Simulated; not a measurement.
Program: an electronic-structure code. Geometries: PBE0-D4/def2-TZVP. ΔE: electronic, gas phase. CBS: MP2 limit from def2 TZ/QZ plus the TZ coupled-cluster correction, frozen cores. This one scheme is used for every species. One conformer a species, not always the lowest.

Consider the formal exchange of groups at the Si–O bond: `[SiH3]OBS` + `C#COC` → `COC#C[SiH3]` + `OBS`.

| species | CCSD(T)/CBS(def2) energy (Eh) |
| --- | --- |
| `[SiH3]OBS` | -789.93401 |
| `C#COC` | -191.62893 |
| `COC#C[SiH3]` | -481.92647 |
| `OBS` | -499.62211 |

Q: Work out ΔE.

A: ΔE = (-481.92647) + (-499.62211) − (-789.93401) − (-191.62893) = 0.01436 Eh = +9.0 kcal/mol.

Largest T1 diagnostic among the species: 0.013.

From PBE to PBE0 (25 % exact exchange), in def2-TZVPP and without D4, ΔE moves by +1.2 kcal/mol. At CCSD(T), def2-SVP lies −3.0 kcal/mol from the extrapolated value and def2-TZVPP −0.5 kcal/mol.

Wall times of runs on species here: PBE0-D4/def2-TZVP vibrational analysis (3 runs), 20 s to 2.4 min each. They ran on 2 to 4 threads (processor not recorded). Development build of the program.
